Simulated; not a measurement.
Consider the ligand exchange at the Si–C bond: `[F][Zn][CH2][SiH3]` + `[OH][AlH][CH2]F` → `F[CH2][AlH][O][SiH3]` + `[CH3][Zn][F]`.

Program: an electronic-structure code. Geometries: PBE0-D4/def2-TZVP. ΔE: electronic, gas phase. CCSD(T)/CBS adds triple-zeta CCSD(T) − MP2 to the extrapolated MP2 energy (def2 sets, frozen cores). Scalar relativity is left out up to krypton. One conformer a species, not always the lowest.

```csv
species,MP2/def2-TZVPP energy (Eh)
`[F][Zn][CH2][SiH3]`,-2208.12384
`[OH][AlH][CH2]F`,-457.29865
`F[CH2][AlH][O][SiH3]`,-747.57055
`[CH3][Zn][F]`,-1917.89079
```

**Question.** Work out ΔE.

**Answer.** ΔE = (-747.57055) + (-1917.89079) − (-2208.12384) − (-457.29865) = -0.03885 Eh = -102.0 kJ/mol. CCSD(T)/CBS gives -100.9 kJ/mol.

Largest T1 diagnostic among the species: 0.016.

From PBE to PBE0 (25 % exact exchange), in def2-TZVPP and without D4, ΔE moves by −4.5 kJ/mol. In def2-TZVPP, CCSD(T) changes the Hartree–Fock value by +21.6 kJ/mol (the triples alone add +3.2 kJ/mol) and MP2 by +20.9 kJ/mol.

Wall times of runs on species here (6 to 11 atoms): PBE0-D4/def2-TZVPP single point (4 runs), 0.75 to 3.4 s each; CCSD(T)/def2-TZVPP single point (2 runs), 61 s to 3 min each. They ran on 2 to 4 threads of various Arm Neoverse and Intel Xeon processors. The hosts were shared with other jobs. The program was a development build.
